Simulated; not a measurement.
C4H9NaO, charge +1, doublet, at the geometry of the source list (a state made from the parent by changing its charge; the spin is typed, not shown lowest). Base run: CAM-B3LYP/6-31G.

Here is a job for the program.
Input:
```yaml
crystal:
  periodic: [false, false, false]
  atoms:
    - {symbol: Na, position_ang: [1.75540000, 2.12710000, 1.42110000]}
    - {symbol: O, position_ang: [0.33980000, 0.98330000, 1.23090000]}
    - {symbol: C, position_ang: [-0.00320000, 0.13190000, 0.22460000]}
    - {symbol: C, position_ang: [1.09250000, -0.92960000, -0.01160000]}
    - {symbol: C, position_ang: [-1.31440000, -0.60360000, 0.59010000]}
    - {symbol: C, position_ang: [-0.23230000, 0.89090000, -1.10010000]}
    - {symbol: H, position_ang: [0.79550000, -1.64270000, -0.77630000]}
    - {symbol: H, position_ang: [1.27870000, -1.46100000, 0.91880000]}
    - {symbol: H, position_ang: [2.01770000, -0.43470000, -0.32360000]}
    - {symbol: H, position_ang: [-1.16720000, -1.15260000, 1.51560000]}
    - {symbol: H, position_ang: [-1.61260000, -1.29120000, -0.19690000]}
    - {symbol: H, position_ang: [-2.09990000, 0.12920000, 0.74920000]}
    - {symbol: H, position_ang: [0.69920000, 1.37720000, -1.40690000]}
    - {symbol: H, position_ang: [-0.98950000, 1.65590000, -0.94480000]}
    - {symbol: H, position_ang: [-0.55990000, 0.22000000, -1.89000000]}
basis:
  gaussian:
    orbitals: 6-31G
hamiltonian:
  xc: cam_b3lyp
total_charge: 1
magnetization: {spin_polarized: true, initial_magnetization: 1}
```

The base run was repeated with changes; each row names its change, and settings that it needs were set with it.

```tsv
change	ΔE vs base (kcal/mol)	<S^2>
base	0.000	0.754
charge = 1; multiplicity = 6; reference = restricted open-shell	424.9	8.750
charge = 0; multiplicity = 1	…	0.000
charge = 1; multiplicity = 6	422.5	8.759
charge = 1; multiplicity = 4; reference = restricted open-shell	154.9	3.750
charge = 1; multiplicity = 4	152.6	3.759
charge = 2; multiplicity = 3	…	…
reference = restricted open-shell	0.79	0.750
charge = 2; multiplicity = 1	…	0.000
charge = 3; multiplicity = 2	853.9	1.467
```

Task: Fill in the missing entries.

Result: 
- charge = 0; multiplicity = 1, ΔE vs base (kcal/mol): -161.1
- charge = 2; multiplicity = 3, ΔE vs base (kcal/mol): 337.8
- charge = 2; multiplicity = 3, <S^2>: 2.009
- charge = 2; multiplicity = 1, ΔE vs base (kcal/mol): 365.9

All states are at the same geometry, so the differences are vertical. Another spin state of an ion may lie lower. Anions depend strongly on diffuse functions, and one that lies above the neutral species isn't bound at this level. A row whose <S^2> is well above S(S+1) is a mixture of spin states.
